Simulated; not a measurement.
Es2+, configuration [Rn] 5f11.

All-electron calculation, scalar-relativistic Kohn-Sham, r2SCAN, spin-polarised, spherical densities, finite nucleus; open shells are filled with parallel spins first (spin-orbit coupling, left out, can overturn this in heavy ions); meta-GGA in the generalised Kohn-Sham scheme; Fermi nuclear charge, rms radius 5.85 fm (estimated from 0.836 A^(1/3) + 0.57 fm). Program: a radial shooting solver on a logarithmic mesh with Libxc functionals.

Energy parts (eV):
| part | energy |
|---|---|
| total | -919688.19 |
| kinetic | 1117706.38 |
| electron-nucleus | -2360164.33 |
| Hartree | 337463.90 |
| exchange-correlation | -14694.14 |

Orbitals (lengths in bohr, moments of r in powers of bohr; <r^-3> diverges for s and p1/2; r(max) is where P^2 peaks):
| orbital | occ. | eigenvalue (eV) | <1/r> | <r^4> | r(max) | <r^-3> |
|---|---|---|---|---|---|---|
| 1s up | 1 | -139150.4 | 140.8 | 1.313e-07 | 0.007063 | - |
| 1s down | 1 | -139150.4 | 140.8 | 1.313e-07 | 0.007063 | - |
| 2s up | 1 | -26828.97 | 33.28 | 0.00001729 | 0.04295 | - |
| 2s down | 1 | -26828.97 | 33.28 | 0.00001729 | 0.04295 | - |
| 2p up | 3 | -21665.93 | 26.56 | 0.00001709 | 0.03756 | 65370 |
| 2p down | 3 | -21665.93 | 26.56 | 0.00001709 | 0.03756 | 65370 |
| 3s up | 1 | -6956.352 | 12.18 | 0.0006069 | 0.1222 | - |
| 3s down | 1 | -6955.763 | 12.18 | 0.0006068 | 0.1222 | - |
| 3p up | 3 | -5543.039 | 10.32 | 0.0007704 | 0.1268 | 16360 |
| 3p down | 3 | -5542.411 | 10.32 | 0.0007703 | 0.1268 | 16360 |
| 3d up | 5 | -4449.194 | 9.472 | 0.0006030 | 0.1042 | 1685 |
| 3d down | 5 | -4448.714 | 9.472 | 0.0006029 | 0.1042 | 1685 |
| 4s up | 1 | -1864.499 | 5.332 | 0.01179 | 0.2712 | - |
| 4s down | 1 | -1864.234 | 5.330 | 0.01180 | 0.2712 | - |
| 4p up | 3 | -1402.918 | 4.600 | 0.01702 | 0.2933 | 4475 |
| 4p down | 3 | -1402.763 | 4.599 | 0.01702 | 0.2933 | 4473 |
| 4d up | 5 | -984.1141 | 4.147 | 0.02101 | 0.2958 | 426.7 |
| 4d down | 5 | -983.9103 | 4.147 | 0.02100 | 0.2959 | 426.5 |
| 4f up | 7 | -558.6452 | 3.804 | 0.02171 | 0.2540 | 97.89 |
| 4f down | 7 | -558.1725 | 3.804 | 0.02167 | 0.2541 | 97.86 |
| 5s up | 1 | -438.5543 | 2.444 | 0.1976 | 0.5548 | - |
| 5s down | 1 | -436.9871 | 2.450 | 0.1963 | 0.5542 | - |
| 5p up | 3 | -292.2604 | 2.085 | 0.3326 | 0.6198 | 1124 |
| 5p down | 3 | -290.0882 | 2.090 | 0.3306 | 0.6188 | 1132 |
| 5d up | 5 | -149.6019 | 1.753 | 0.6449 | 0.6910 | 90.35 |
| 5d down | 5 | -147.0320 | 1.756 | 0.6446 | 0.6898 | 90.92 |
| 5f up | 7 | -19.9514 | 1.188 | 5.392 | 0.8451 | 10.69 |
| 5f down | 4 | -17.6306 | 1.171 | 6.388 | 0.8463 | 10.44 |
| 6s up | 1 | -74.6222 | 1.039 | 4.828 | 1.166 | - |
| 6s down | 1 | -72.6921 | 1.029 | 5.001 | 1.170 | - |
| 6p up | 3 | -40.3498 | 0.8028 | 12.69 | 1.416 | 171.2 |
| 6p down | 3 | -39.1476 | 0.7919 | 13.34 | 1.425 | 164.8 |

The highest occupied level is 5f down at -17.631 eV. The electron density at the nucleus is 1.255e+07 e/bohr^3 (large components only). The spin density at the nucleus is -6.12 e/bohr^3 (1s 0.05, 2s -1.24, 3s -22.74, 4s 29.30, 5s -83.03, 6s 71.54).

Run time: the run behind this took 0.44 s on one thread (processor not recorded).
